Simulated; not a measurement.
Results of a calculation; reference values are marked as such.
Ac, 89 electrons, occupied as [Rn] 6d1 7s2 (the NIST ground configuration). Level of theory: scalar-relativistic Kohn-Sham, LDA (Slater exchange, Perdew-Zunger correlation), spin-polarised, spherical densities, point nucleus; open shells are filled with parallel spins first (spin-orbit coupling, left out, can overturn this in heavy ions) (a radial shooting solver on a logarithmic mesh with Libxc functionals).

Normalised radial functions P(r) = r R(r), r in bohr:

r,6s up,6p down,7s down
0.0009264,0.0551,0.0016,0.0184
0.001096,0.0614,0.0021,0.0205
0.001296,0.0682,0.0027,0.0227
0.001533,0.0755,0.0036,0.0251
0.001814,0.0830,0.0047,0.0277
0.002129,0.0904,0.0060,0.0301
0.002518,0.0981,0.0078,0.0327
0.002979,0.1054,0.0102,0.0351
0.003524,0.1120,0.0133,0.0373
0.004168,0.1172,0.0173,0.0391
0.004892,0.1203,0.0220,0.0401
0.005787,0.1207,0.0283,0.0402
0.006845,0.1173,0.0362,0.0391
0.008097,0.1089,0.0458,0.0363
0.009502,0.0953,0.0569,0.0318
0.01124,0.0741,0.0705,0.0247
0.0133,0.0452,0.0861,0.0151
0.01573,0.0087,0.1030,0.0029
0.01861,-0.0341,0.1203,-0.0114
0.02184,-0.0783,0.1354,-0.0261
0.02583,-0.1236,0.1473,-0.0412
0.03056,-0.1608,0.1516,-0.0536
0.03614,-0.1813,0.1441,-0.0604
0.04276,-0.1757,0.1205,-0.0585
0.05018,-0.1394,0.0803,-0.0464
0.05936,-0.0670,0.0196,-0.0222
0.07021,0.0335,-0.0549,0.0113
0.08306,0.1425,-0.1310,0.0476
0.09825,0.2289,-0.1899,0.0763
0.1153,0.2574,-0.2095,0.0857
0.1364,0.2046,-0.1738,0.0678
0.1613,0.0648,-0.0759,0.0210
0.1909,-0.1259,0.0660,-0.0426
0.2258,-0.2955,0.2078,-0.0988
0.2649,-0.3604,0.2893,-0.1196
0.3134,-0.2736,0.2710,-0.0892
0.3708,-0.0385,0.1322,-0.0094
0.4386,0.2582,-0.0898,0.0895
0.5188,0.4827,-0.3127,0.1613
0.6088,0.5188,-0.4367,0.1665
0.7202,0.3252,-0.4065,0.0919
0.852,-0.0512,-0.2020,-0.0415
1.008,-0.4780,0.1201,-0.1802
1.192,-0.8098,0.4604,-0.2639
1.399,-0.9517,0.7107,-0.2544
1.655,-0.9074,0.8360,-0.1450
1.958,-0.7236,0.8114,0.0379
2.316,-0.4896,0.6747,0.2432
2.718,-0.2899,0.4967,0.4112
3.215,-0.1416,0.3151,0.5228
3.803,-0.0575,0.1737,0.5542
4.499,-0.0190,0.0823,0.5116
5.322,-0.0049,0.0329,0.4164
6.245,-0.0011,0.0114,0.3039
7.387,-0.0002,0.0030,0.1909
8.739,0.0000,0.0006,0.1031
10.34,0.0000,0.0001,0.0471
12.23,0.0000,0.0000,0.0179
14.35,0.0000,0.0000,0.0059
16.98,0.0000,0.0000,0.0015
20.08,0.0000,0.0000,0.0003

6s up: eigenvalue -40.865 eV, 5 radial nodes at r = 0.0163, 0.0666, 0.171, 0.379, 0.835 bohr, <r> = 1.60 bohr, 90 % of the charge inside 2.27 bohr. 6p down: eigenvalue -20.099 eV, 4 radial nodes at r = 0.0622, 0.177, 0.411, 0.950 bohr, <r> = 1.97 bohr, 90 % of the charge inside 2.85 bohr. 7s down: eigenvalue -3.925 eV, 6 radial nodes at r = 0.0163, 0.0666, 0.171, 0.377, 0.812, 1.90 bohr, <r> = 4.34 bohr, 90 % of the charge inside 6.34 bohr.

The calculation behind this took 0.41 s (wall time) on one thread (processor not recorded).
